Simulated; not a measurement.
Values are calculated unless marked as measured or tabulated.
Species: Hs9+. Configuration: [Rn] 5f13. Level of theory: non-relativistic Kohn-Sham, LB94 model potential, spin-polarised, spherical densities, point nucleus; open shells are filled with parallel spins first (spin-orbit coupling, left out, can overturn this in heavy ions); relativity is left out, which matters for an element this heavy (a radial shooting solver on a logarithmic mesh with Libxc functionals).

Normalised radial functions P(r) = r R(r), r in bohr:

r,5f up
0.001106,0.0000
0.001703,0.0000
0.002603,0.0000
0.004009,0.0000
0.006176,0.0001
0.009513,0.0003
0.01465,0.0015
0.02257,0.0070
0.03477,0.0289
0.05312,0.1007
0.08183,0.2889
0.126,0.5980
0.1942,0.7198
0.2991,0.1199
0.4606,-0.9435
0.7096,-1.2739
1.084,-0.7196
1.67,-0.1777
2.572,-0.0140
3.963,-0.0002

5f up: eigenvalue -201.26 eV, 1 radial node at r = 0.314 bohr, <r> = 0.741 bohr, 90 % of the charge inside 1.11 bohr.

Cost: the run behind this took 0.19 s on one thread (processor not recorded).
